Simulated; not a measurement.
Consider the germylene formation by 1,1-elimination: `C#[C][Ge]([CH3])([F])[F]` → `[F][Ge][F]` + `C#CC`.

Computed with an electronic-structure code on PBE0-D4/def2-TZVP structures; ΔE is electronic, products minus reactants. CBS: MP2 limit from def2 TZ/QZ plus the TZ coupled-cluster correction, frozen cores. This one scheme is used for every species. DFT in def2-TZVPP. For Ge outer-core shells are correlated without core-valence functions, which leaves a few kJ/mol of doubt a bond. Scalar relativity is left out up to krypton.

```
             level  ΔE (kJ/mol)
       LDA (SPW92)         71.8
           PBE0-D4         73.8
        r2SCAN0-D4         89.8
              PBE0         66.1
RPA@PBE/def2-TZVPP         88.8
    MP2/def2-QZVPP         96.4
      HF/CBS(def2)         73.6
    CCSD/CBS(def2)         78.6
```

Task: What does CCSD(T)/CBS give? (Best estimate.)

Result: Computed: +80.6 kJ/mol. The listed levels differ from it by -8.8, -6.8, 9.2, -14.5, 8.2, 15.8, -7.0, -2.0 kJ/mol.

Largest T1 diagnostic among the species: 0.015.

The D4 term adds +13.8 kJ/mol with B3LYP and +7.6 kJ/mol with PBE0; it sums over pairs of atoms, weighted by their polarisabilities, and B3LYP, whose exchange is more repulsive, gets the larger term. Leaving LDA and LC-ωPBE aside and taking each functional with its dispersion term where it has one, the values, not all of them listed here, spread over 70.4 kJ/mol, from BLYP-D4 to PBE-QIDH. LDA lies +29.6 kJ/mol from PBE without D4. In def2-TZVPP, CCSD(T) changes the Hartree–Fock value by +22.2 kJ/mol (the triples alone add +2.0 kJ/mol) and MP2 changes it by +31.2 kJ/mol.

CCSD(T)/CBS has its own doubt, a few kJ/mol and more with outer-core shells, so smaller differences from it don't rank the levels.

B3LYP here is the variant with VWN-RPA as its local correlation; programs differ in this.

Wall times of runs on species here (3 to 10 atoms): BLYP-D4/def2-TZVPP single point (3 runs), 0.4 to 2.3 s each on 2 to 4 threads; r2SCAN0-D4/def2-TZVPP single point (3 runs), 0.95 to 5.5 s each on 2 to 4 threads; LC-wPBE/def2-TZVPP single point (2 runs), 0.75 to 2.6 s each on 4 threads; CCSD(T)/def2-TZVPP single point (3 runs), 2.5 s to 5 min each on 2 to 4 threads; CCSD(T)/def2-QZVPP single point, 12 s on 2 threads; MP2/def2-QZVPP single point, 23 s on 4 threads. They ran on Arm Neoverse V1 or Arm Neoverse V2 (where recorded). Some hosts were shared with other jobs. The program was a development build.
